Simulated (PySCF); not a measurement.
Method: B3LYP-D3(BJ)/def2-TZVP // PBE0-D3(BJ)/def2-SVP (PySCF 2.14.0). Isolated molecules, 0 K electronic values unless said otherwise. One relaxed conformer stands for a flexible species; it need not be the lowest. B3LYP has the VWN-RPA correlation part, as in Gaussian. Excitations are Tamm–Dancoff values on a coarser integration grid. The basis has no diffuse functions, so Rydberg states are missing or too high.

Reference species: [Ga(CH3)3(NH3)] (neutral, multiplicity 1).

```
Quantity              Result
-------------------  -------
HOMO–LUMO gap        6.12 eV
T1 excitation (TDA)  5.24 eV
```

Changed species: [Ga(CH3)3(S(CH3)2)] (adduct with S(CH3)2; the reference has adduct with NH3).

Give the shifts of the HOMO–LUMO gap and T1 excitation (TDA).

the HOMO–LUMO gap rises by 0.55 eV, to 6.67 eV; the T1 excitation (TDA) rises by 0.23 eV, to 5.47 eV.
